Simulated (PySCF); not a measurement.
Al(Cl)(OH)2(NH3) (AlClH₅NO₂), SMILES N.[Cl][Al]([OH])[OH] (of its parts, which are bonded in the computed structure), neutral, multiplicity 1. Atoms are numbered in the order given.

```xyz
10

Al    -0.2707    -0.2596     0.0000
Cl     1.8430     0.1269     0.0000
O     -0.9440    -0.7668     1.5029
H     -0.6437    -1.5246     2.0093
O     -0.9440    -0.7668    -1.5029
H     -0.6437    -1.5246    -2.0093
N     -1.0941     1.5594     0.0000
H     -1.6806     1.6546    -0.8326
H     -1.6806     1.6546     0.8326
H     -0.4021     2.3111     0.0000
```

Geometry optimised at r2SCAN-D4/def2-SVP. The structure was generated by enumeration; whether it is a known compound was not checked. Other conformers were not sampled.

Level of theory: PBE/def2-TZVP (PySCF).

ESP charges are fitted to the potential on shells at 1.4 to 2.0 van der Waals radii. Atomic charges (e):

```tsv
atom	IAO	meta-Löwdin	Mulliken	ESP fit	Löwdin
Al1	1.11	0.99	0.47	0.79	-0.83
Cl2	-0.43	-0.41	-0.33	-0.38	0.21
O3	-0.84	-0.79	-0.55	-0.76	-0.14
H4	0.36	0.34	0.30	0.39	0.17
O5	-0.84	-0.79	-0.55	-0.76	-0.14
H6	0.36	0.34	0.30	0.39	0.17
N7	-0.64	-0.50	-0.50	-0.69	-0.03
H8	0.31	0.27	0.29	0.36	0.20
H9	0.31	0.27	0.29	0.36	0.20
H10	0.30	0.27	0.28	0.31	0.19
```
